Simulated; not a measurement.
Consider the substitution at a C–C bond: `CC(C)c1cccc(O)c1` + NH₃ → `Nc1cccc(O)c1` + `CCC`.

Calculated with an electronic-structure code (gas phase, PBE0-D4/def2-TZVP geometries, no zero-point term in ΔE). CCSD(T)/CBS adds triple-zeta CCSD(T) − MP2 to the extrapolated MP2 energy (def2 sets, frozen cores). This one scheme is used for every species. DFT in def2-TZVPP. Each species was taken in one conformer, which may not be the lowest.

```csv
level,ΔE (eV)
PBE-QIDH,0.13
PBE0,0.00
BHLYP,-0.01
CAM-B3LYP,-0.01
```

Task: What does CCSD(T)/CBS give? (Estimate.)

Result: The calculation gave: +0.24 eV. The listed levels differ from it by -0.11, -0.24, -0.25, -0.25 eV.

Largest T1 diagnostic among the species: 0.012.

At CCSD(T), def2-SVP lies −0.10 eV from the extrapolated value and def2-TZVPP −0.00 eV. From BLYP to BHLYP (50 % exact exchange), in def2-TZVPP and without D4, ΔE moves by +0.07 eV.

CCSD(T)/CBS has its own doubt, a few kJ/mol and more with outer-core shells, so smaller differences from it don't rank the levels.

Wall times of runs on species here: PBE0-D4/def2-TZVP vibrational analysis (3 runs), 7.5 s to 3.2 min each. They ran on 2 threads of AMD EPYC 7R13 (where recorded), plus one NVIDIA H100 GPU for one of the runs. Some shared hosts and GPUs; development build.
